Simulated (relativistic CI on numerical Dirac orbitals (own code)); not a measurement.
Radial Dirac CI calculation of Sm I: levels, rates and radial parameters.

Command:

```sh
python run_levels.py task.json out
```

Input:

```
atom Sm  Z=62  charge=0  electrons=62
nucleus A=152  rms_radius_fm=5.0819
hamiltonian dirac-coulomb  breit=on  qed=on  c_scale=1
orbitals kli  potential=per-configuration
slater_scale 0.85
correlation p86
mixing on
configurations
  [Xe] 4f6 6s2
  [Xe] 4f5 5d 6s2
  [Xe] 4f5 6s2 6p
  [Xe] 4f5 6s2 7p
  [Xe] 4f5 6s2 8s
  [Xe] 4f7 7s
  [Xe] 4f4 6s2 7s2
end
```

Hardware: one thread of Neoverse-V2, on a shared host. Rates were computed among at most 60 levels.

**Question.** How large is the problem, and how long does it take?

**Answer.** 5666 determinants at the lowest M give 5666 levels; 149 SCF iterations in all; about 7.1 s of CPU and 0.23 GiB at the peak.
